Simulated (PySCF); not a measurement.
## Excitation energy of Po²⁺ by level of theory

Po²⁺ [Xe] 4f14 5d10 6s2 6p2 (3P) → Po²⁺ [Xe] 4f14 5d10 6s1 6p3 (5S), as a difference of total energies. Computed with PySCF 2.14 in def2-QZVPPD with the def2 core potential (60 electrons) (8s7p5d4f1g, 91 functions), with scalar relativity through the core potential. Correlated levels: valence: 5s2 5p6 5d10 frozen; valence and next inner shell: nothing frozen outside the core potential. The calculations carry no spin-orbit coupling.

| method | excitation energy (eV) |
| --- | --- |
| UHF | 7.901 |
| LDA | 10.852 |
| PBE | 10.508 |
| PBE0 | 10.012 |
| r2SCAN | 9.756 |
| PBEsol | 10.476 |
| M06-2X | 9.509 |
| r2SCAN0 | 9.501 |
| wB97X-V | 10.291 |
| MP2 (valence) | 8.662 |
| SCS-MP2 (valence) | 8.998 |
| MP2 (valence and next inner shell) | 9.897 |
| SCS-MP2 (valence and next inner shell) | 10.033 |

Question: How much does correlation contribute at MP2 (valence and next inner shell)?

Answer: 9.897 − (7.901) = 1.996 eV, measured against UHF.

Spin-orbit coupling is strong in these open shells (close to jj coupling). The scalar numbers leave it out and a first-order estimate fails, so it can dominate the gap to the real levels.
